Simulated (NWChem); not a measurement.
```csv
,SMILES,formula,geometry optimised at
A,[Br][Bi]([F])[Br],BiBr2F,PBE-D3(BJ)/def2-SVP
B,CB(F)O[SiH3],CH6BFOSi,PBE-D3(BJ)/def2-SVP
C,[Cl][InH2],InH2Cl,PBE0/def2-SVP
D,[Cl][In]([NH]C)[Cl],CH4Cl2InN,PBE0/def2-SVP
```

Problem. Rank by dipole moment, lowest first, as NWChem gives it at B3LYP/def2-SVP; def2 core potentials past Kr. Flexible species stand in one conformer each, which need not be the lowest.

Solution. B (2.12 D), C (2.65 D), D (3.02 D), A (4.03 D)
